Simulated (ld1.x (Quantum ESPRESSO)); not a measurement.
## Building the PAW potential for cerium (PBE, scalar-relativistic).

| Item | Value |
| --- | --- |
| Element | Ce |
| Generator | ld1.x (Quantum ESPRESSO) 7.5 |
| Type | PAW |
| Functional | PBE |
| Relativity | scalar-relativistic |
| Frozen core | [Kr] 4d10 |
| Valence charge | 12 |
| Reference configuration | 4f1 5s2 5p6 5d1 6s1.5 6p0 (charge +0.5) |
| Partial waves | 5s (bound): rcut 1.95, rcutus 2.30 bohr; 6s (bound): rcut 1.95, rcutus 2.30 bohr; 5p (bound): rcut 2.25, rcutus 2.75 bohr; 6p (bound, empty): rcut 2.25, rcutus 2.75 bohr; 5d (bound): rcut 2.05, rcutus 2.75 bohr; 5d channel at 1.7 Ry: rcut 2.05, rcutus 2.75 bohr; 4f (bound): rcut 1.10, rcutus 1.25 bohr; 4f channel at 2.1 Ry: rcut 1.10, rcutus 1.25 bohr |
| Local potential | all-electron potential smoothed inside 2.55 bohr (lloc = -1) |
| Core correction | Bessel-smoothed model core inside 0.70 bohr |
| Augmentation charge | PSQ, inside the norm-conserving radii |

All-electron outer shells of the reference configuration (PBE, scalar-relativistic, ld1.x):

```csv
shell,level (eV),outermost node (bohr),outermost maximum (bohr)
4p,-213.88,0.33,0.62
4d,-113.31,0.31,0.66
5s,-43.41,0.75,1.37
5p,-26.04,0.81,1.55
4f,-8.20,–,0.71
6s,-6.05,1.81,3.63
5d,-5.70,0.92,2.15
6p,-3.33,2.14,4.60
```

Q: Does the generator finish with these settings?

A: No. ld1.x (Quantum ESPRESSO) 7.5 stopped with "find_q: problem finding q": no Bessel wave vectors were found that match the logarithmic derivative at the chosen radius.

The calculation behind this lasted 0.16 s of wall time on one thread (processor not recorded).
